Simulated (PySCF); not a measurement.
## How good is the calculation?

Cartesian coordinates in Å; atom numbers follow the order of the lines, from 1:
```xyz
19

C     3.403    0.004   -0.647
C     2.867   -0.885    0.186
O     1.585   -0.991    0.573
C     0.677   -0.049    0.035
C    -0.698   -0.341    0.582
C    -1.740    0.637    0.065
C    -3.130    0.347    0.604
H     2.836    0.785   -1.134
H     4.462   -0.053   -0.853
H     3.466   -1.657    0.657
H     0.687   -0.119   -1.060
H     1.000    0.965    0.307
H    -0.978   -1.364    0.311
H    -0.659   -0.305    1.676
H    -1.447    1.658    0.334
H    -1.758    0.604   -1.030
H    -3.863    1.063    0.226
H    -3.462   -0.654    0.316
H    -3.147    0.398    1.696
```

Published estimates (parent shift plus substituent increments) and measurements: δ $^{13}$C C2 151.4; C1 82.9 ppm (estimated from measurements, as parent shift plus tabulated substituent increment; solution, not stated per compound (mostly CDCl3 or CCl4); Pretsch, Buehlmann, Badertscher, Structure Determination of Organic Compounds, 4th ed. (2009)).
δ $^{1}$H H11/H12 3.68; H13/H14 1.61; H15/H16 1.39; H17/H18/H19 0.94 ppm (measured; solution, not stated per compound (mostly CDCl3 or CCl4); Pretsch, Buehlmann, Badertscher, Structure Determination of Organic Compounds, 4th ed. (2009)).

[PySCF 2.14.0 with density-fitted response routines: shieldings: GIAO B97-2/pcSseg-2; coordinates at the PBE0-D3(BJ)/def2-TZVP level; in vacuum; one conformer; averaged over atoms made equivalent by symmetry, fast rotation or ring inversion; relativity neglected]

**Question.** What does the calculation give, and how does it compare?

**Answer.** 
Reference values: estimated from measurements, as parent shift plus tabulated substituent increment (solution, not stated per compound (mostly CDCl3 or CCl4); Pretsch, Buehlmann, Badertscher, Structure Determination of Organic Compounds, 4th ed. (2009)).
| atoms | quantity | reference | computed | computed, scaled |
| --- | --- | --- | --- | --- |
| C2 | δ $^{13}$C | 151.4 | 161.4 | 153.8 |
| C1 | δ $^{13}$C | 82.9 | 86.6 | 81.5 |

Reference values: measured (solution, not stated per compound (mostly CDCl3 or CCl4); Pretsch, Buehlmann, Badertscher, Structure Determination of Organic Compounds, 4th ed. (2009)).
```csv
atoms,quantity,reference,computed,"computed, scaled"
H11/H12,δ $^{1}$H,3.68,3.52,3.45
H13/H14,δ $^{1}$H,1.61,1.69,1.73
H15/H16,δ $^{1}$H,1.39,1.30,1.36
H17/H18/H19,δ $^{1}$H,0.94,1.06,1.13
```

Computed shifts are σ(ref) − σ with the named reference compound (TMS for H and C) calculated as an isolated molecule at the same level. The measured values may be among those fitted. Scaled to experiment by linear calibration (H and C: mostly CDCl3 data, vs TMS): $^{13}$C: δ = 176.90 − 0.966σ (rms 2.0 ppm, 686 shifts, 2.1 ppm with the 3 outliers that the fit left out); $^{1}$H: δ = 29.89 − 0.940σ (rms 0.14 ppm, 403 shifts, 0.16 ppm with the 5 outliers that the fit left out). Occasional misses reach two or three times the rms, and more in compound classes unlike the fitted ones.

**Question.** How far are the unscaled $^{13}$C shifts from the references?

**Answer.** Mean signed difference +6.85 ppm, mean absolute 6.85 ppm over 2 comparisons; the largest is +10.0 ppm at C2 (alkene carbon bearing oxygen).

**Question.** How far are the unscaled $^{1}$H shifts from the references?

**Answer.** Mean signed difference -0.01 ppm, mean absolute 0.11 ppm over 4 comparisons; the largest is -0.16 ppm at H11/H12 (hydrogen on an sp3 CH2 bonded to O).

Time and hardware: the B97-2/pcSseg-2 NMR shielding run behind this (19 atoms in its input) took 2.9 min on 2 threads of Intel Xeon at 2.5 GHz, with a peak memory of 2.7 GiB. The host was shared, so the time is rough.
